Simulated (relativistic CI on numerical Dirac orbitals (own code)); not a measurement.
# Sensitivity of the levels of Sg XC to α and to the nuclear radius

Computed by Dirac-Coulomb-Breit CI, orbitals from a KLI potential per configuration, derivatives by finite differences, unscaled Slater integrals, QED left out (own radial code, finite nucleus).

CI space (outside the closed core [Ne]): 3s2.3p5, 3s2.3p4.3d, 3s.3p6, 3s.3p5.3d, 3s.3p4.3d2, 3p6.3d, 3p5.3d2, 3p4.3d3. Double excitations out of closed p, d and f shells are left out; levels of such configurations are missing from the list, as are those of other unlisted configurations, and high levels can miss mixing partners.

With x = (α/α₀)² − 1 an excitation energy changes as ω = ω₀ + qx; K = 2q/ω₀ is the relative enhancement. Terms are leading LS components, so labels can repeat. The field-shift factor is F = δν/δ⟨r²⟩ for the transition from the lowest level.

Lowest level 3s2.3p5 2P°_3/2.

| Level | ω₀ (cm⁻¹) | q (cm⁻¹) | F (GHz/fm²) |
| --- | --- | --- | --- |
| 3s2.3p4.3d 2D_3/2 | 3056094 | 394500 | 383 |
| 3s2.3p4.3d 4D_5/2 | 3144781 | 388100 | 394 |
| 3s2.3p4.3d 2F_7/2 | 3155231 | 359100 | 401 |
| 3s2.3p4.3d 4P_1/2 | 3157142 | 401600 | 349 |
| 3s2.3p4.3d 2D_3/2 | 3442854 | 407600 | 424 |
| 3s2.3p4.3d 2F_7/2 | 6399572 | 3.877e+06 | 995 |
| 3s2.3p4.3d 4F_9/2 | 6417405 | 3.862e+06 | 1020 |
| 3s2.3p4.3d 2P_1/2 | 6552382 | 3.921e+06 | 852 |
| 3s2.3p4.3d 2D_5/2 | 6808176 | 3.916e+06 | 1020 |
| 3s2.3p4.3d 2P_3/2 | 6903382 | 3.927e+06 | 1020 |
| 3s2.3p4.3d 2D_5/2 | 6960187 | 3.929e+06 | 975 |
| 3s2.3p5 2P°_1/2 | 17411675 | 2.845e+07 | -35100 |
| 3s.3p6 2S_1/2 | 20188447 | 2.903e+07 | -98000 |

At this charge energies of transitions that change n are usually good to better than 1 %, and those within a shell (Δn = 0) to a few per cent.

Problem. Which transition from the lowest level has the largest |K|?

Solution. 3s2.3p5 2P°_1/2 at 17411675 cm⁻¹, K = 3.27.
